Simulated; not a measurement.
Input (RI-MP2/def2-TZVPP): A basis named .json is the Basis Set Exchange file of that set.

Input:
```yaml
crystal:
  periodic: [false, false, false]
  atoms:
    - {symbol: P, position_ang: [-1.00461171, -0.37909113, -0.03250634]}
    - {symbol: P, position_ang: [1.00461171, 0.37909113, 0.03250634]}
    - {symbol: H, position_ang: [-1.59475521, 0.19172810, 1.11421367]}
    - {symbol: H, position_ang: [-1.58868246, 0.36373926, -1.07947105]}
    - {symbol: H, position_ang: [1.58868246, -0.36373926, 1.07947105]}
    - {symbol: H, position_ang: [1.59475521, -0.19172810, -1.11421367]}
basis:
  gaussian:
    orbitals: def2-TZVPP
    fitting: {mean_field: def2-universal-jkfit, correlation: def2-TZVPP-RIFIT.json}
total_charge: 1
magnetization: {spin_polarized: true, initial_magnetization: 1}
correlation: {method: mp2, electrons: outside_noble_gas}
```

Output:

```
WARN dft: RAYON_NUM_THREADS=1 ignored (pool sized by the plan → 1); use --threads N
Functional definition: HF
integrals: 0.06 GiB planned
328 factors; integrals over basis functions are off by at most 1.1e0 eV
366 factors; integrals over basis functions are off by at most 7.0e-1 eV
mean field: 0.28 GiB planned
mean field evaluation 1: about -18598.5042 eV, gradient 1.1e1 eV
mean field evaluation 2: about -18599.6035 eV, gradient 4.1e0 eV
mean field evaluation 4: about -18599.8638 eV, gradient 7.8e-1 eV
mean field evaluation 8: about -18599.8853 eV, gradient 1.5e-6 eV
mean field evaluation 16: about -18599.8834 eV, gradient 1.9e-1 eV
mean field -18599.88528654 eV, -683.5331768253 hartree, gradient 1.3e-6 eV, S^2 0.821919; 2 other end points of the search recorded, 0 dependent functions left out
10 core orbitals not correlated
reference -18599.88528654 eV, -683.5331768253 hartree; 7, 6 occupied and 123, 124 virtual orbitals, 366 factors
second order -7.67101571 eV of doubles, -0.00000000 eV of singles
Total energy: -18607.55630225 eV, -683.8150814531 hartree
```
